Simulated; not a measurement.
Cu(AsH3)(CN) (CH₃AsCuN). Total charge 0; singlet. Geometry B3LYP-D4/def2-SVP.

Cartesian coordinates in Å:
```
Cu -0.324 0.705 -0.547
As 0.507 -1.026 0.768
H 1.991 -1.133 1.042
H 0.274 -2.463 0.352
H 0.029 -1.152 2.198
C -1.020 2.101 -1.584
N -1.457 2.969 -2.229
```

HSE06 is defined as in plane-wave codes, on full-range PBE exchange.

**Question.** Estimate the orbital energies around the gap (eV) with HF/STO-3G, PBE-D4/def2-SVP, PBE0-D4/def2-SVP, PBE0-D4/def2-TZVPD, HSE06-D4/def2-TZVP.

**Answer.** 
```json
{"orbital": "HOMO−13", "HF/STO-3G": "-29.62", "PBE-D4/def2-SVP": "-20.22", "PBE0-D4/def2-SVP": "-22.96", "PBE0-D4/def2-TZVPD": "-23.55", "HSE06-D4/def2-TZVP": "-23.08"}
{"orbital": "HOMO−12", "HF/STO-3G": "-23.68", "PBE-D4/def2-SVP": "-17.70", "PBE0-D4/def2-SVP": "-19.76", "PBE0-D4/def2-TZVPD": "-19.83", "HSE06-D4/def2-TZVP": "-19.39"}
{"orbital": "HOMO−11", "HF/STO-3G": "-16.89", "PBE-D4/def2-SVP": "-10.86", "PBE0-D4/def2-SVP": "-12.32", "PBE0-D4/def2-TZVPD": "-12.41", "HSE06-D4/def2-TZVP": "-11.97"}
{"orbital": "HOMO−10", "HF/STO-3G": "-16.08", "PBE-D4/def2-SVP": "-10.86", "PBE0-D4/def2-SVP": "-12.31", "PBE0-D4/def2-TZVPD": "-12.38", "HSE06-D4/def2-TZVP": "-11.97"}
{"orbital": "HOMO−9", "HF/STO-3G": "-15.45", "PBE-D4/def2-SVP": "-10.43", "PBE0-D4/def2-SVP": "-12.01", "PBE0-D4/def2-TZVPD": "-12.38", "HSE06-D4/def2-TZVP": "-11.96"}
{"orbital": "HOMO−8", "HF/STO-3G": "-15.34", "PBE-D4/def2-SVP": "-8.91", "PBE0-D4/def2-SVP": "-10.27", "PBE0-D4/def2-TZVPD": "-10.53", "HSE06-D4/def2-TZVP": "-10.11"}
{"orbital": "HOMO−7", "HF/STO-3G": "-14.81", "PBE-D4/def2-SVP": "-7.19", "PBE0-D4/def2-SVP": "-8.93", "PBE0-D4/def2-TZVPD": "-9.25", "HSE06-D4/def2-TZVP": "-8.81"}
{"orbital": "HOMO−6", "HF/STO-3G": "-13.95", "PBE-D4/def2-SVP": "-7.18", "PBE0-D4/def2-SVP": "-8.93", "PBE0-D4/def2-TZVPD": "-9.25", "HSE06-D4/def2-TZVP": "-8.81"}
{"orbital": "HOMO−5", "HF/STO-3G": "-13.79", "PBE-D4/def2-SVP": "-6.76", "PBE0-D4/def2-SVP": "-8.47", "PBE0-D4/def2-TZVPD": "-8.83", "HSE06-D4/def2-TZVP": "-8.38"}
{"orbital": "HOMO−4", "HF/STO-3G": "-11.27", "PBE-D4/def2-SVP": "-6.17", "PBE0-D4/def2-SVP": "-8.37", "PBE0-D4/def2-TZVPD": "-8.78", "HSE06-D4/def2-TZVP": "-8.35"}
{"orbital": "HOMO−3", "HF/STO-3G": "-10.43", "PBE-D4/def2-SVP": "-6.16", "PBE0-D4/def2-SVP": "-8.37", "PBE0-D4/def2-TZVPD": "-8.78", "HSE06-D4/def2-TZVP": "-8.35"}
{"orbital": "HOMO−2", "HF/STO-3G": "-9.98", "PBE-D4/def2-SVP": "-6.14", "PBE0-D4/def2-SVP": "-7.59", "PBE0-D4/def2-TZVPD": "-7.90", "HSE06-D4/def2-TZVP": "-7.45"}
{"orbital": "HOMO−1", "HF/STO-3G": "-9.52", "PBE-D4/def2-SVP": "-6.14", "PBE0-D4/def2-SVP": "-7.59", "PBE0-D4/def2-TZVPD": "-7.90", "HSE06-D4/def2-TZVP": "-7.45"}
{"orbital": "HOMO", "HF/STO-3G": "-3.59", "PBE-D4/def2-SVP": "-5.87", "PBE0-D4/def2-SVP": "-7.35", "PBE0-D4/def2-TZVPD": "-7.68", "HSE06-D4/def2-TZVP": "-7.24"}
{"orbital": "LUMO", "HF/STO-3G": "2.73", "PBE-D4/def2-SVP": "-1.87", "PBE0-D4/def2-SVP": "-1.05", "PBE0-D4/def2-TZVPD": "-1.50", "HSE06-D4/def2-TZVP": "-1.65"}
{"orbital": "LUMO+1", "HF/STO-3G": "5.31", "PBE-D4/def2-SVP": "-1.86", "PBE0-D4/def2-SVP": "-1.05", "PBE0-D4/def2-TZVPD": "-1.50", "HSE06-D4/def2-TZVP": "-1.64"}
{"orbital": "LUMO+2", "HF/STO-3G": "8.90", "PBE-D4/def2-SVP": "-1.44", "PBE0-D4/def2-SVP": "-0.62", "PBE0-D4/def2-TZVPD": "-1.21", "HSE06-D4/def2-TZVP": "-1.32"}
{"orbital": "LUMO+3", "HF/STO-3G": "9.04", "PBE-D4/def2-SVP": "0.62", "PBE0-D4/def2-SVP": "1.68", "PBE0-D4/def2-TZVPD": "0.31", "HSE06-D4/def2-TZVP": "0.80"}
{"orbital": "LUMO+4", "HF/STO-3G": "12.20", "PBE-D4/def2-SVP": "0.64", "PBE0-D4/def2-SVP": "1.76", "PBE0-D4/def2-TZVPD": "0.32", "HSE06-D4/def2-TZVP": "0.82"}
{"orbital": "LUMO+5", "HF/STO-3G": "12.40", "PBE-D4/def2-SVP": "0.72", "PBE0-D4/def2-SVP": "1.77", "PBE0-D4/def2-TZVPD": "0.77", "HSE06-D4/def2-TZVP": "0.96"}
```

Cost: 5 timed runs behind this (inputs of 7 atoms) took 0.7 to 3.3 s of wall time each (median 1.4 s), on 4 threads of Arm Neoverse V2. Among them: PBE-D4/def2-SVP single point, 0.9 s; PBE0-D4/def2-SVP single point, 1.4 s; PBE0-D4/def2-TZVPD single point, 3.3 s. Launch command: `dft run in.yaml --threads 4 --pin off --events-out ev --progress --plain --max-ram 3916MiB`. The times give a sense of scale, and aren't a controlled comparison. The hosts were shared, and the program was a development build.
